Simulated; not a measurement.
```yaml
crystal:
  periodic: [false, false, false]
  atoms:
    - {symbol: C, position_ang: [-0.143120, -0.428648, 2.312892]}
    - {symbol: O, position_ang: [0.333772, -0.370820, 0.991092]}
    - {symbol: W, position_ang: [0.466030, 0.694440, -0.501775]}
    - {symbol: C, position_ang: [-0.306611, -0.388183, -2.128032]}
    - {symbol: S, position_ang: [2.478323, 1.145375, -1.029718]}
    - {symbol: S, position_ang: [-0.717539, 2.452921, -0.370171]}
    - {symbol: H, position_ang: [-0.935966, 0.307040, 2.467392]}
    - {symbol: H, position_ang: [-0.531724, -1.432396, 2.495765]}
    - {symbol: H, position_ang: [0.681113, -0.232553, 3.002104]}
    - {symbol: H, position_ang: [-0.243909, 0.195780, -3.048570]}
    - {symbol: H, position_ang: [-1.354975, -0.636178, -1.937101]}
    - {symbol: H, position_ang: [0.274578, -1.306789, -2.253878]}
basis:
  gaussian: {orbitals: def2-SVP}
total_charge: -1
magnetization: {spin_polarized: true, initial_magnetization: 1}
hamiltonian: {xc: {name: HF}}
correlation: {active_space: {window: {electrons: 2, orbitals: 1}}}
```

```sh
$ dft run in.yaml --threads 8 --pin off --events-out ev --progress --plain --max-ram 20889MiB
```

**Question.** How does the program answer? (An estimate is asked.)

**Answer.** The program gave: The program refused the input.
```
Error: invalid value for `correlation.active_space`: it starts from restricted Hartree–Fock orbitals; set hamiltonian.xc: hf without magnetization.spin_polarized
```
